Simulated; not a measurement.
All-electron atom: Hs IV in [Rn] 5f14 6d4 7s1 (the NIST ground configuration). Method: Dirac Kohn-Sham, LDA (Slater exchange, Perdew-Wang correlation), spin-unpolarised, spherical densities, finite nucleus; open shells are shared between the two j in proportion to 2j + 1; Fermi nuclear charge, rms radius 5.97 fm (estimated from 0.836 A^(1/3) + 0.57 fm); computed with a radial shooting solver on a logarithmic mesh with Libxc functionals.

Unscreened Slater integrals over Kohn-Sham orbitals (hartree). Large and small components are both included.

| integral | value |
|---|---|
| F0(6d5/2,6d5/2) | 0.48736 |
| F2(6d5/2,6d5/2) | 0.26247 |
| F4(6d5/2,6d5/2) | 0.17651 |
| F0(6d5/2,7s1/2) | 0.41705 |
| G2(6d5/2,7s1/2) | 0.15707 |
| F0(6d5/2,6d3/2) | 0.50020 |
| F2(6d5/2,6d3/2) | 0.26850 |
| G2(6d5/2,6d3/2) | 0.26734 |
| G4(6d5/2,6d3/2) | 0.17989 |
| F0(6d5/2,6p3/2) | 0.55337 |
| F2(6d5/2,6p3/2) | 0.27649 |
| G1(6d5/2,6p3/2) | 0.31727 |
| G3(6d5/2,6p3/2) | 0.19973 |
| F0(7s1/2,7s1/2) | 0.37855 |
| F0(7s1/2,6d3/2) | 0.42366 |
| G2(7s1/2,6d3/2) | 0.14212 |
| F0(7s1/2,6p3/2) | 0.44931 |
| G1(7s1/2,6p3/2) | 0.069598 |
| F0(6d3/2,6d3/2) | 0.51445 |
| F2(6d3/2,6d3/2) | 0.27676 |
| F0(6d3/2,6p3/2) | 0.57442 |
| F2(6d3/2,6p3/2) | 0.29514 |
| G1(6d3/2,6p3/2) | 0.35400 |
| G3(6d3/2,6p3/2) | 0.22231 |
| F0(6p3/2,6p3/2) | 0.66940 |
| F2(6p3/2,6p3/2) | 0.36747 |

Timing: the run behind this took 0.19 s (wall time) on one thread (processor not recorded).
